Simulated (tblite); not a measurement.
Species: C₇H₁₂BPS.
Numbering: `[BH3-:1][P@@H+:2]([C:3](=[CH2:4])[CH3:5])[c:6]1[cH:7][cH:8][cH:9][s:10]1` (hydrogens: H11, H12, H13 on B1; H14 on P2; H15, H16 on C4; H17, H18, H19 on C5; H20 on C7; H21 on C8; H22 on C9)
Bond orders are those of one Lewis drawing.

Computed with GFN2-xTB (tblite), gas phase: L-BFGS steps from a force-field or distance-geometry start until the largest atomic force falls under 0.01 eV/Å.

Step 105: E = -763.5046 eV
```
atom  x, y, z in Å  |  force x, y, z in eV/Å
B1     -0.4455   -2.5221   -0.3070    0.004   0.004  -0.006
P2     -0.3537   -0.6551   -0.7212   -0.009   0.049  -0.005
C3     -1.6330    0.3828    0.0557    0.033  -0.050   0.088
C4     -1.4521    0.8570    1.2826   -0.009   0.091  -0.164
C5     -2.8832    0.5303   -0.7524    0.007  -0.022   0.003
C6      1.1641    0.2221   -0.3208    0.026  -0.039   0.004
C7      2.2487   -0.3011    0.3242   -0.009  -0.025  -0.010
C8      3.2612    0.6473    0.5683   -0.020   0.027   0.018
C9      2.9313    1.8850    0.1148   -0.010  -0.022  -0.028
S10     1.3886    1.9180   -0.6360   -0.014   0.016   0.007
H11     0.4268   -3.0404   -0.9241    0.057  -0.005  -0.051
H12    -1.5378   -2.8521   -0.6535    0.001   0.024   0.021
H13    -0.2849   -2.5597    0.8745   -0.027   0.020   0.015
H14    -0.5281   -0.2346   -2.0456    0.013   0.005   0.035
H15    -0.5137    0.7293    1.8012   -0.078  -0.050   0.022
H16    -2.2140    1.4270    1.7909    0.018  -0.039   0.015
H17    -3.0617   -0.3803   -1.3287   -0.033   0.039   0.074
H18    -3.7412    0.7408   -0.1191   -0.029  -0.035   0.010
H19    -2.7712    1.3544   -1.4563    0.019   0.026  -0.050
H20     2.3059   -1.3355    0.6077   -0.014  -0.065   0.010
H21     4.1845    0.4149    1.0668    0.024   0.030   0.002
H22     3.4986    2.7915    0.1730    0.048   0.020  -0.009
```

Step 106: E = -763.5068 eV
```
atom  x, y, z in Å  |  force x, y, z in eV/Å
B1     -0.4414   -2.5213   -0.3091    0.007   0.025  -0.028
P2     -0.3554   -0.6503   -0.7144    0.004  -0.002  -0.008
C3     -1.6371    0.3849    0.0589    0.008  -0.053   0.040
C4     -1.4600    0.8666    1.2820    0.014   0.079  -0.084
C5     -2.8852    0.5244   -0.7528    0.011   0.039  -0.021
C6      1.1630    0.2241   -0.3146    0.023  -0.012  -0.002
C7      2.2493   -0.3020    0.3245   -0.004  -0.047  -0.020
C8      3.2643    0.6441    0.5658    0.001   0.016   0.027
C9      2.9347    1.8832    0.1169    0.001  -0.018  -0.026
S10     1.3895    1.9207   -0.6275   -0.023   0.019   0.010
H11     0.4326   -3.0311   -0.9315    0.054  -0.002  -0.042
H12    -1.5319   -2.8514   -0.6585   -0.014   0.017   0.015
H13    -0.2827   -2.5669    0.8711   -0.017   0.020   0.033
H14    -0.5316   -0.2296   -2.0373    0.017   0.008   0.014
H15    -0.5219    0.7407    1.8014   -0.067  -0.040   0.034
H16    -2.2242    1.4315    1.7924    0.015  -0.027   0.000
H17    -3.0713   -0.3959   -1.3098   -0.029   0.036   0.056
H18    -3.7405    0.7550   -0.1240   -0.051  -0.032   0.019
H19    -2.7651    1.3363   -1.4724    0.007  -0.026  -0.026
H20     2.3085   -1.3382    0.6005   -0.019  -0.064   0.021
H21     4.1898    0.4074    1.0585    0.020   0.037   0.002
H22     3.5062    2.7871    0.1751    0.041   0.027  -0.013
```

Step 107: E = -763.5094 eV
```
atom  x, y, z in Å  |  force x, y, z in eV/Å
B1     -0.4342   -2.5197   -0.3140    0.020   0.040  -0.047
P2     -0.3585   -0.6430   -0.7010    0.031  -0.068  -0.002
C3     -1.6446    0.3873    0.0651   -0.015  -0.006   0.004
C4     -1.4744    0.8872    1.2805    0.015   0.021  -0.004
C5     -2.8883    0.5150   -0.7537   -0.057   0.041  -0.017
C6      1.1618    0.2279   -0.3031    0.025   0.034  -0.007
C7      2.2525   -0.3057    0.3223    0.008   0.020  -0.033
C8      3.2726    0.6369    0.5605   -0.026   0.007   0.010
C9      2.9433    1.8797    0.1212    0.014   0.000  -0.019
S10     1.3904    1.9277   -0.6074   -0.008  -0.016   0.023
H11     0.4447   -3.0107   -0.9486    0.026   0.000  -0.013
H12    -1.5226   -2.8490   -0.6700   -0.015   0.006   0.010
H13    -0.2775   -2.5851    0.8655   -0.006   0.024   0.022
H14    -0.5404   -0.2247   -2.0217    0.033   0.015  -0.022
H15    -0.5405    0.7642    1.8058   -0.024  -0.025   0.052
H16    -2.2454    1.4420    1.7904    0.004   0.008  -0.017
H17    -3.0907   -0.4269   -1.2703   -0.012   0.100   0.045
H18    -3.7405    0.7843   -0.1336   -0.026  -0.040  -0.005
H19    -2.7543    1.2994   -1.5031   -0.006  -0.089  -0.008
H20     2.3117   -1.3434    0.5879   -0.015  -0.100   0.038
H21     4.2021    0.3960    1.0427    0.029   0.027   0.007
H22     3.5222    2.7802    0.1796    0.006  -0.001  -0.018
```

Step 108: E = -763.5105 eV
```
atom  x, y, z in Å  |  force x, y, z in eV/Å
B1     -0.4317   -2.5200   -0.3167    0.027   0.025  -0.032
P2     -0.3587   -0.6425   -0.6959    0.030  -0.057  -0.005
C3     -1.6470    0.3873    0.0681   -0.036  -0.009  -0.067
C4     -1.4792    0.8916    1.2807    0.032   0.021   0.080
C5     -2.8895    0.5149   -0.7534   -0.018   0.074  -0.002
C6      1.1622    0.2289   -0.2998    0.009   0.028  -0.008
C7      2.2537   -0.3060    0.3227    0.012  -0.017  -0.008
C8      3.2750    0.6358    0.5595   -0.020   0.011   0.004
C9      2.9466    1.8786    0.1193    0.004  -0.011  -0.015
S10     1.3911    1.9281   -0.6047    0.002  -0.008   0.020
H11     0.4485   -3.0058   -0.9552    0.012   0.006   0.002
H12    -1.5200   -2.8500   -0.6737   -0.009   0.009   0.009
H13    -0.2752   -2.5917    0.8634   -0.004   0.023   0.000
H14    -0.5421   -0.2242   -2.0157    0.035   0.017  -0.033
H15    -0.5476    0.7671    1.8099   -0.019  -0.019   0.049
H16    -2.2519    1.4441    1.7898   -0.002   0.021  -0.020
H17    -3.0943   -0.4284   -1.2609   -0.022   0.026  -0.005
H18    -3.7420    0.7896   -0.1382   -0.041  -0.018   0.022
H19    -2.7515    1.2925   -1.5091   -0.005  -0.086  -0.003
H20     2.3096   -1.3451    0.5888   -0.008  -0.055   0.028
H21     4.2057    0.3968    1.0411    0.017   0.018   0.000
H22     3.5278    2.7778    0.1751    0.002   0.002  -0.016
```

Task: Estimate the geometry and energy of step 109. (The exact step hangs on the optimiser's Hessian estimate; all steps are aligned on step 108, rigid shifts and turns removed.)

Result: E = -763.5119 eV, largest force 0.104 eV/Å
```
atom  x, y, z in Å  |  force x, y, z in eV/Å
B1     -0.4251   -2.5156   -0.3213    0.023   0.001  -0.006
P2     -0.3594   -0.6385   -0.6895    0.013  -0.013  -0.020
C3     -1.6525    0.3891    0.0728   -0.026   0.015  -0.068
C4     -1.4874    0.8989    1.2835    0.016  -0.015   0.061
C5     -2.8935    0.5120   -0.7527   -0.021   0.040  -0.011
C6      1.1623    0.2325   -0.2950   -0.005  -0.001  -0.001
C7      2.2552   -0.3088    0.3202    0.005  -0.017   0.013
C8      3.2798    0.6299    0.5559    0.009  -0.007   0.020
C9      2.9533    1.8741    0.1189    0.005   0.029  -0.012
S10     1.3939    1.9306   -0.5958    0.006   0.011   0.006
H11     0.4584   -2.9946   -0.9615    0.001   0.010   0.010
H12    -1.5122   -2.8480   -0.6815    0.000   0.007   0.014
H13    -0.2701   -2.5924    0.8600   -0.007   0.015  -0.022
H14    -0.5441   -0.2191   -2.0085    0.037   0.016  -0.038
H15    -0.5581    0.7755    1.8162   -0.003  -0.015   0.054
H16    -2.2644    1.4466    1.7905   -0.006   0.039  -0.015
H17    -3.1052   -0.4430   -1.2359   -0.021   0.043  -0.016
H18    -3.7470    0.8065   -0.1469   -0.011  -0.011   0.023
H19    -2.7474    1.2692   -1.5283   -0.008  -0.101   0.023
H20     2.3039   -1.3493    0.5846    0.009  -0.033   0.022
H21     4.2124    0.3910    1.0363   -0.012   0.008  -0.022
H22     3.5368    2.7728    0.1733   -0.006  -0.020  -0.013
```

The energy changes by -0.0014 eV. The first-order estimate −F·Δx gives -0.0021 eV and the mean of the old and new forces, exact on a quadratic surface, -0.0014 eV. The step makes an angle of 82° with the force vector and moves no atom by more than 0.031 Å.
